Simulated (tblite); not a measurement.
Run record: tight-binding relaxation, `N#Cc1s[c]cc1F` [radical].

Computed with GFN2-xTB geometry optimisation, gas phase (tblite 0.8.0). Start geometry: from a force field or distance geometry. The command runs a driver script over a list of jobs; the input below is this job's line of settings and its coordinates in Å.

Command:
```bash
OMP_NUM_THREADS=1 python probes_run.py task.json out
```

Input:
```
{"job": {"kind": "relax", "xc": "GFN2-xTB", "basis": "xTB"}, "charge": 0, "multiplicity": 2}
N      3.296300     0.291700    -0.131800
C      2.108200     0.341400    -0.047700
C      0.668100     0.410900     0.084700
S     -0.444700     1.876200     0.587800
C     -1.828500     0.928500     0.409200
C     -1.520200    -0.321900    -0.002100
C     -0.208000    -0.595600    -0.173600
F      0.247100    -1.839300    -0.574000
H     -2.304800    -1.086100    -0.177800
```

Output:
```
step      E/eV     max force
  0    -596.44589    4.989
  1    -596.49601   11.462
  2    -596.77841    3.672
  3    -596.94543    1.998
  4    -597.02705    0.919
  5    -597.08868    1.268
  6    -597.10124    0.344
  7    -597.10912    0.331
  8    -597.11326    0.340
  9    -597.11603    0.170
... (7 lines left out)
 17    -597.12903    0.093
 18    -597.12966    0.086
 19    -597.13036    0.118
 20    -597.13118    0.120
 21    -597.13189    0.076
 22    -597.13226    0.052
 23    -597.13237    0.027
 24    -597.13241    0.021
 25    -597.13243    0.011
 26    -597.13243    0.005
```

«max force» is the largest atomic force in eV/Å.

Question: From which step on does the largest force stay under 0.1 eV/Å, and how much energy is left to gain from there?

Answer: From step 21 (0.076 eV/Å), 0.5 meV above the end.

In short: energy lowered by 15.8 kcal/mol over 26 steps; largest atomic force 0.005 eV/Å at the end.

Time: 0.11 s. Hardware: Arm Neoverse V2, one thread, shared host with 96 logical CPUs at a one-minute load of 42.
Labels such as C1 count atoms from 1, the log's own numbers from 0.
